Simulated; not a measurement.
The multiplicity was assumed; other spin states weren't computed. def2 core potentials replace the inner electrons of Zr.

Species: Zr3O6 started as a ring (charge 0, multiplicity 1).

Calculation: PBE-D3(BJ)/def2-SVP. No frequencies were computed at this level.

Input:
```yaml
crystal:
  periodic: [false, false, false]
  atoms:
    - { symbol: Zr, position_ang: [1.665046, 0.345325, -0.2296] }
    - { symbol: Zr, position_ang: [-1.091258, 1.732329, 0.056906] }
    - { symbol: Zr, position_ang: [-1.033121, -1.364969, 0.115467] }
    - { symbol: O, position_ang: [-0.211656, 0.604357, 1.332701] }
    - { symbol: O, position_ang: [-2.059402, 0.315663, -0.704269] }
    - { symbol: O, position_ang: [0.799306, -1.380887, -0.594363] }
    - { symbol: O, position_ang: [3.354279, 0.578345, 0.190093] }
    - { symbol: O, position_ang: [0.434466, 1.896387, -1.02414] }
    - { symbol: O, position_ang: [-1.85756, -2.72665, 0.857205] }
basis:
  gaussian: { orbitals: def2-svp }
hamiltonian:
  xc: pbe
  dispersion: d3bj
relax:
  max_steps: 150
```

Output:

```
Functional definition: PBE
1692 factors; their error is unknown
mean field evaluation 1: about -16070.7373 eV, gradient 1.6e2 eV
mean field evaluation 2: about -15222.6650 eV, gradient 5.2e2 eV
mean field evaluation 4: about -15863.3924 eV, gradient 2.9e2 eV
mean field evaluation 8: about -16116.7920 eV, gradient 2.2e0 eV
mean field evaluation 16: about -16116.7710 eV, gradient 5.8e-2 eV
mean field -16116.77097583 eV, -592.2804090219 hartree, gradient 3.5e-5 eV, S^2 0.000000; 0 other end points of the search recorded, 0 dependent functions left out
reference -16116.77104152 eV, -592.2804114363 hartree; 42, 42 occupied and 135, 135 virtual orbitals, 1692 factors
relax step   1: F+E_penalty+E_count = -16117.10502110 eV  Δ(F+E_penalty+E_count) = +0.000e0 eV  max|allowed force component| = 1.567e0 eV/Å  Δτ_max = 0.0000 Å  (39 SCF iters, accepted)
these checks for a lower state are left out or cut short: starts, cluster_reference, orbital_swaps, neighbouring_geometries, increment
1692 factors; their error is unknown
mean field evaluation 32: about -16117.0349 eV, gradient 6.1e-4 eV
mean field -16117.03494562 eV, -592.2901097328 hartree, gradient 1.9e-5 eV, S^2 0.000000; 0 other end points of the search recorded, 0 dependent functions left out
reference -16117.03501059 eV, -592.2901121203 hartree; 42, 42 occupied and 135, 135 virtual orbitals, 1692 factors
relax step   2: F+E_penalty+E_count = -16117.36696410 eV  Δ(F+E_penalty+E_count) = -2.619e-1 eV  max|allowed force component| = 6.754e-1 eV/Å  Δτ_max = 0.1943 Å  (42 SCF iters, accepted)
these checks for a lower state are left out or cut short: starts, cluster_reference, orbital_swaps, neighbouring_geometries, increment
1692 factors; their error is unknown
mean field -16117.09919693 eV, -592.2924709249 hartree, gradient 2.5e-5 eV, S^2 0.000000; 0 other end points of the search recorded, 0 dependent functions left out
reference -16117.09926279 eV, -592.2924733452 hartree; 42, 42 occupied and 135, 135 virtual orbitals, 1692 factors
relax step   3: F+E_penalty+E_count = -16117.43276982 eV  Δ(F+E_penalty+E_count) = -6.581e-2 eV  max|allowed force component| = 3.181e-1 eV/Å  Δτ_max = 0.0833 Å  (41 SCF iters, accepted)
these checks for a lower state are left out or cut short: starts, cluster_reference, orbital_swaps, neighbouring_geometries, increment
1692 factors; their error is unknown
mean field -16117.13606077 eV, -592.2938256462 hartree, gradient 2.4e-5 eV, S^2 0.000000; 0 other end points of the search recorded, 0 dependent functions left out
reference -16117.13612637 eV, -592.2938280567 hartree; 42, 42 occupied and 135, 135 virtual orbitals, 1692 factors
relax step   4: F+E_penalty+E_count = -16117.47117355 eV  Δ(F+E_penalty+E_count) = -3.840e-2 eV  max|allowed force component| = 1.682e-1 eV/Å  Δτ_max = 0.1489 Å  (38 SCF iters, accepted)
these checks for a lower state are left out or cut short: starts, cluster_reference, orbital_swaps, neighbouring_geometries, increment
1692 factors; their error is unknown
mean field -16117.14137057 eV, -592.2940207776 hartree, gradient 2.5e-5 eV, S^2 0.000000; 0 other end points of the search recorded, 0 dependent functions left out
reference -16117.14143597 eV, -592.2940231809 hartree; 42, 42 occupied and 135, 135 virtual orbitals, 1692 factors
relax step   5: F+E_penalty+E_count = -16117.47748273 eV  Δ(F+E_penalty+E_count) = -6.309e-3 eV  max|allowed force component| = 1.259e-1 eV/Å  Δτ_max = 0.0714 Å  (42 SCF iters, accepted)
these checks for a lower state are left out or cut short: starts, cluster_reference, orbital_swaps, neighbouring_geometries, increment
1692 factors; their error is unknown
mean field evaluation 64: about -16117.1429 eV, gradient 2.6e-5 eV
mean field -16117.14294465 eV, -592.2940786241 hartree, gradient 2.6e-5 eV, S^2 0.000000; 0 other end points of the search recorded, 0 dependent functions left out
reference -16117.14301003 eV, -592.2940810268 hartree; 42, 42 occupied and 135, 135 virtual orbitals, 1692 factors
relax step   6: F+E_penalty+E_count = -16117.47913746 eV  Δ(F+E_penalty+E_count) = -1.655e-3 eV  max|allowed force component| = 4.478e-2 eV/Å  Δτ_max = 0.0182 Å  (35 SCF iters, accepted)
these checks for a lower state are left out or cut short: starts, cluster_reference, orbital_swaps, neighbouring_geometries, increment
1692 factors; their error is unknown
mean field -16117.14310335 eV, -592.2940844563 hartree, gradient 2.5e-5 eV, S^2 0.000000; 0 other end points of the search recorded, 0 dependent functions left out
reference -16117.14316874 eV, -592.2940868590 hartree; 42, 42 occupied and 135, 135 virtual orbitals, 1692 factors
relax step   7: F+E_penalty+E_count = -16117.47932218 eV  Δ(F+E_penalty+E_count) = -1.847e-4 eV  max|allowed force component| = 7.016e-3 eV/Å  Δτ_max = 0.0045 Å  (36 SCF iters, accepted)
1692 factors; their error is unknown
mean field evaluation 96: about -16117.1431 eV, gradient 2.7e-3 eV
mean field -16117.14310335 eV, -592.2940844563 hartree, gradient 2.5e-5 eV, S^2 0.000000; 1 other end points of the search recorded, 0 dependent functions left out
reference -16117.14316874 eV, -592.2940868590 hartree; 42, 42 occupied and 135, 135 virtual orbitals, 1692 factors
Total energy: -16117.47938756 eV, -592.3064426730 hartree
Atom 0 at     1.619203     0.336403    -0.308691 Å, force    -0.001284    -0.002281     0.000542 eV/Å
Atom 1 at    -1.117765     1.778607     0.078227 Å, force    -0.003089     0.004645    -0.000989 eV/Å
Atom 2 at    -1.020313    -1.337297     0.029446 Å, force     0.002814     0.000308    -0.000029 eV/Å
Atom 3 at    -0.129241     0.420789     1.073914 Å, force     0.004537    -0.007016     0.000683 eV/Å
Atom 4 at    -2.136017     0.386890    -0.673973 Å, force    -0.001676    -0.004437     0.000073 eV/Å
Atom 5 at     0.845974    -1.476992    -0.707108 Å, force    -0.003457     0.006230     0.005000 eV/Å
Atom 6 at     3.227046     0.506815     0.438665 Å, force    -0.003227     0.000232    -0.002043 eV/Å
Atom 7 at     0.408066     2.000083    -0.999876 Å, force     0.004623    -0.000460    -0.000685 eV/Å
Atom 8 at    -1.696854    -2.615399     1.069395 Å, force     0.000758     0.002779    -0.002552 eV/Å
Dipole moment:    -1.230674     1.861216    -0.394217 e Å
```

Cost: around 110 core-seconds (rough).
